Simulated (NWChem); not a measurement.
```
                    SMILES  formula  geometry optimised at
-  -----------------------  -------  ---------------------
A  [OH][Ge]([OH])([OH])[F]  GeH3O3F          PBE0/def2-SVP
B              [NH2][SnH3]    SnNH5          PBE0/def2-SVP
C  [OH][Ti]([OH])([OH])[F]  TiH3O3F          PBE0/def2-SVP
D        [Cl][Y]([Cl])[Cl]     YCl3          PBE0/def2-SVP
```

### Question
Rank by lowest singlet excitation energy, lowest first, as NWChem gives it at CAM-B3LYP/def2-SVPD, TDA; def2 core potentials past Kr. Flexible species stand in one conformer each, which need not be the lowest.

### Answer
D (5.15 eV), B (5.85 eV), C (6.27 eV), A (7.67 eV)
